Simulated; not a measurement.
`[OH][Al]([F])[ZnH]` + `C=CC[SiH3]` → `[OH][Al]([F])[CH2][SiH3]` + `C=[CH][ZnH]`  (redistribution)

Calculated with an electronic-structure code (gas phase, PBE0-D4/def2-TZVP geometries, no zero-point term in ΔE). CCSD(T)/CBS adds triple-zeta CCSD(T) − MP2 to the extrapolated MP2 energy (def2 sets, frozen cores). Scalar relativity is left out up to krypton. One conformer a species, not always the lowest.

`[OH][Al]([F])[ZnH]`:

```xyz
6

O     1.079    1.284   -0.662
Al    0.350   -0.219   -0.383
F     0.911   -1.519   -1.249
Zn   -1.487   -0.428    1.268
H     1.791    1.436   -1.283
H    -2.644   -0.555    2.310
```

`C=CC[SiH3]`:

Z-matrix (Å, degrees):
```
C
C 1 1.489
Si 1 1.887 2 111.3
H 1 1.096 2 110.9 3 -119.8
H 1 1.094 2 111.0 3 120.8
C 2 1.327 1 125.5 3 -106.0
H 2 1.089 1 115.9 3 71.9
H 3 1.486 1 110.0 2 65.0
H 3 1.488 1 110.0 2 -54.8
H 3 1.489 1 110.4 2 -174.6
H 6 1.086 2 121.5 1 -1.9
H 6 1.083 2 121.4 1 178.1
```

`[OH][Al]([F])[CH2][SiH3]`:

```xyz
11

O     2.014    1.359    1.014
Al    1.143   -0.082    0.928
F     1.919   -1.512    1.209
C    -0.737   -0.056    0.506
Si   -1.147   -0.247   -1.307
H     2.948    1.413    1.205
H    -1.153    0.896    0.854
H    -1.233   -0.863    1.055
H    -0.512    0.843   -2.097
H    -0.627   -1.545   -1.817
H    -2.614   -0.206   -1.552
```

`C=[CH][ZnH]`:

```xyz
7

C    -1.085    0.507   -0.100
C    -0.227   -0.488    0.135
Zn    1.690   -0.307    0.029
H    -0.762    1.509   -0.373
H    -2.164    0.375   -0.032
H    -0.673   -1.448    0.400
H     3.220   -0.148   -0.059
```

```tsv
level	ΔE (kJ/mol)
HF/def2-TZVPP	13.1
SCS-MP2/def2-TZVPP	-7.2
```

**Question.** What does CCSD(T)/CBS give? (An estimate is asked.)

**Answer.** The calculation gave: -0.9 kJ/mol. The listed levels differ from it by 14.0, -6.3 kJ/mol.

Largest T1 diagnostic among the species: 0.015.

In def2-TZVPP, CCSD(T) changes the Hartree–Fock value by −16.9 kJ/mol (the triples alone add −2.4 kJ/mol) and MP2 changes it by −25.7 kJ/mol.

CCSD(T)/CBS has its own doubt, a few kJ/mol, so smaller differences from it don't rank the levels.

Wall-clock times of runs on species here (6 to 12 atoms): PBE0-D4/def2-TZVPP single point (4 runs), 2.8 to 3.8 s each on 2 to 4 threads; PBE0-D4/def2-TZVP relaxation (4 runs), 21 to 62 s each on 2 to 4 threads; PBE0-D4/def2-TZVP vibrational analysis (3 runs), 89 s to 3.1 min each on 2 to 4 threads; CCSD(T)/def2-TZVPP single point (2 runs), 2.2 to 2.5 min each on 4 threads. They ran on various Arm Neoverse processors. The hosts were shared, so the times are rough. The program was a development build.
